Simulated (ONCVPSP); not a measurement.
# U, ONCV: configuration errors across variants

uranium, optimised norm-conserving Vanderbilt (ONCV), made with ONCVPSP 4.0.1 (PBE, scalar-relativistic). Core [Xe] 4f14 5d10, reference 5f3 6s2 6p6 6d1 7s2. Waves: 6s+7s: rc 2.70 bohr, ncon 5, nbas 8, qcut 3.4 1/bohr, 2 projectors; 6p: rc 2.60 bohr, ncon 5, nbas 8, qcut 5 1/bohr, 2 projectors, debl 2.9 Ha; 6d: rc 2.60 bohr, ncon 4, nbas 7, qcut 4.3 1/bohr, 2 projectors, debl 0.4 Ha; 5f: rc 1.20 bohr, ncon 5, nbas 10, qcut 9.8 1/bohr, 1 projector. Local part: polynomial inside 0.95 bohr (lpopt 5, dvloc0 4 Ha). Core correction: Teter function, fcfact 4.25, rcfact 1.25.

All-electron excitation energies from the reference (eV): (1) 5f3 6s2 6p6 6d1 7s1 6.706; (2) 5f3 6s2 6p6 6d1 7s0 18.754; (3) 5f3 6s2 6p6 6d0 7s2 5.398.

1 further variants failed, have other tests or too few solved ones, and are left out.

A true bound ghost makes a file unfit for plane-wave use even where its test errors are small: the radial tests pick states by their node count and pass the ghost by.

Errors AE − PS in meV (a dash: test not solved or not reliable):

| change | (1) | (2) | (3) | bound ghosts | GHOST(+) flags above zero |
| --- | --- | --- | --- | --- | --- |
| base | -4.8 | -16 | -10 | s, p, d | none |
| d: rc 1.84 | -4.7 | -15 | -9.1 | s, p, d | d |
| d: rc 2.4 | -4.8 | -15 | -10.0 | s, p, d | none |
| d: rc 2.94 | -4.8 | -16 | -10 | s, p, d | none |
| d: rc 3.46 | -4.8 | -15 | -11 | s, p, d | none |
| d: rc 3.72 | -4.8 | -16 | -11 | s, p, d | none |

Give the same row for: d: rc 3.18.

-4.8, -16, -11; bound ghosts: s, p, d; GHOST(+) flags above zero: none.

Timing: 7 timed runs behind this took 4.4 to 4.7 s of wall time each (median 4.5 s), on one thread (processor not recorded).
